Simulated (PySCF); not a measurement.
Calculation: PBE-D3(BJ)/def2-TZVP // B3LYP-D3(BJ)/def2-TZVP in PySCF. All species are isolated molecules in the gas phase. One relaxed conformer stands for a flexible species; it need not be the lowest. Excitations are Tamm–Dancoff values on a coarser integration grid. The basis has no diffuse functions, so Rydberg states are missing or too high.

Reference species (SMILES): `CC(=O)C#N` (neutral, multiplicity 1).

The HOMO is -7.07 eV and the S1 excitation (TDA) is 3.75 eV.

Changed species: `BC(C)=O` (X = boryl; the reference has X = cyano).

**Question.** Give the shifts of the HOMO and S1 excitation (TDA).

**Answer.** the HOMO rises by 0.86 eV, to -6.21 eV; the S1 excitation (TDA) goes up by 0.53 eV, to 4.28 eV.
